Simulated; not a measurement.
Reaction (hydrogenolysis of a C–Si bond): `CC1(F)C=C1[SiH3]` + H₂ → `CC1(F)C=C1` + SiH₄

Isolated molecules relaxed with PBE0-D4/def2-TZVP; ΔE leaves out vibrations. CCSD(T)/CBS adds triple-zeta CCSD(T) − MP2 to the extrapolated MP2 energy (def2 sets, frozen cores). This one scheme is used for every species. Functionals use def2-TZVPP.

CCSD(T)/CBS gives +0.8 kcal/mol.

Q: Another level gave +0.1 kcal/mol. Which?
A. HF/def2-TZVPP
B. MP2/def2-TZVPP
C. CCSD(T)/def2-TZVPP
D. PBE0/def2-TZVPP

A: C. CCSD(T)/def2-TZVPP 0.1, PBE0 -1.0, HF/def2-TZVPP -4.7, MP2/def2-TZVPP 2.0 kcal/mol.

Largest T1 diagnostic among the species: 0.011.

From PBE to PBE0 (25 % exact exchange), in def2-TZVPP and without D4, ΔE moves by −0.8 kcal/mol. The D4 term adds +2.5 kcal/mol with B3LYP and +1.4 kcal/mol with PBE0; it sums over pairs of atoms, weighted by their polarisabilities, and B3LYP, whose exchange is more repulsive, gets the larger term. In def2-TZVPP, CCSD(T) changes the Hartree–Fock value by +4.9 kcal/mol (the triples alone add +1.2 kcal/mol) and MP2 changes it by +6.7 kcal/mol.

B3LYP here is the variant with VWN-RPA as its local correlation; programs differ in this.

CCSD(T)/CBS has its own doubt, a few kJ/mol and more with outer-core shells, so smaller differences from it don't rank the levels.

Wall-clock times of runs on species here (2 to 13 atoms): PBE0-D4/def2-TZVPP single point (4 runs), 0.05 to 4.8 s each; CCSD(T)/def2-TZVPP single point (4 runs), 0.1 s to 7.9 min each. They ran on 2 to 4 threads of Arm Neoverse V1 or Intel Xeon at 2.6 GHz (where recorded). Some hosts were shared, and the program was a development build.
